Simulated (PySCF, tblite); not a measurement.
Isomers of C5H3F3NP, one GFN2-xTB conformer each. Single-point energies are computed at PBE0/pcSseg-1 (PySCF, gas phase, no added dispersion term), electronic only.

| SMILES | GFN2-xTB relative energy (kcal/mol) |
| --- | --- |
| FC(F)(F)c1ccpcn1 | 1.0 |
| FC(F)(F)c1cpccn1 | 0.0 |

Problem. What does PBE0/pcSseg-1 give for the same structures?

Solution. 
| SMILES | PBE0/pcSseg-1 E (Eh) | PBE0/pcSseg-1 (kcal/mol) | GFN2-xTB (kcal/mol) | point group |
| --- | --- | --- | --- | --- |
| FC(F)(F)c1cpccn1 | -887.19930 | 0.0 | 0.0 | Cs |
| FC(F)(F)c1ccpcn1 | -887.19608 | 2.0 | 1.0 | Cs |

Both levels put the same isomer lowest. Neighbours under 2.5 kcal/mol apart (FC(F)(F)c1cpccn1 and FC(F)(F)c1ccpcn1) can change places with a better method, another conformer or zero-point energy.

Problem. Which frontier levels, dipoles and rotational constants go with these structures?

Solution. 
```tsv
SMILES	HOMO (eV, PBE0/pcSseg-1)	LUMO (eV)	dipole (D)	A, B, C (MHz)
FC(F)(F)c1cpccn1	-8.12	-2.63	3.32	2411, 782.2, 658.1
FC(F)(F)c1ccpcn1	-7.75	-2.58	2.98	2763, 714.3, 629.6
```

Problem. What happens when harmonic zero-point energies from GFN2-xTB frequencies are added?

Solution. 
```
          SMILES  ZPE (kcal/mol)  electronic (kcal/mol)  with ZPE (kcal/mol)
FC(F)(F)c1cpccn1            45.8                    0.0                  0.0
FC(F)(F)c1ccpcn1            45.8                    2.0                  2.0
```

The zero-point energies span 0.0 kcal/mol. The order is unchanged.

Wall-clock times with 13 atoms in the input, where recorded: PBE0/pcSseg-1 NMR shielding in PySCF (2 runs), 34 to 51 s each. They ran on one thread of Arm Neoverse N1 (where recorded). Some hosts were shared, so the times are rough.
